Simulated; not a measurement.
Isolated molecules relaxed with PBE0-D4/def2-TZVP; ΔE leaves out vibrations. CCSD(T)/CBS adds triple-zeta CCSD(T) − MP2 to the extrapolated MP2 energy (def2 sets, frozen cores). Functionals use def2-TZVPP. One conformer a species, not always the lowest.

Reaction (cleavage of the B–Al bond): `[BH2][Al]([CH3])[CH2]C` + `CNCN` → `BN(C)CN` + `C[CH2][AlH][CH3]`

```
                 species  PBE-D4 energy (Eh)
`[BH2][Al]([CH3])[CH2]C`          -387.27604
                  `CNCN`          -190.35131
               `BN(C)CN`          -215.79796
      `C[CH2][AlH][CH3]`          -361.90160
```

Work out ΔE.

ΔE = (-215.79796) + (-361.90160) − (-387.27604) − (-190.35131) = -0.07221 Eh = -189.6 kJ/mol. CCSD(T)/CBS gives -189.5 kJ/mol.

Largest T1 diagnostic among the species: 0.012.

The D4 term adds −4.0 kJ/mol with B3LYP and −1.9 kJ/mol with PBE0; it sums over pairs of atoms, weighted by their polarisabilities, and B3LYP, whose exchange is more repulsive, gets the larger term. In def2-TZVPP, CCSD(T) changes the Hartree–Fock value by −14.4 kJ/mol (the triples alone add −3.9 kJ/mol) and MP2 changes it by −23.6 kJ/mol.

B3LYP here is the variant with VWN-RPA as its local correlation; programs differ in this.

Wall times of runs on species here (12 to 15 atoms): PBE-D4/def2-TZVPP single point (4 runs), 1.2 to 3.9 s each; CCSD(T)/def2-TZVPP single point (4 runs), 52 s to 16 min each. They ran on 2 to 4 threads of various AMD EPYC, Arm Neoverse and Intel Xeon processors. The hosts were shared, so the times are rough. The program was a development build.
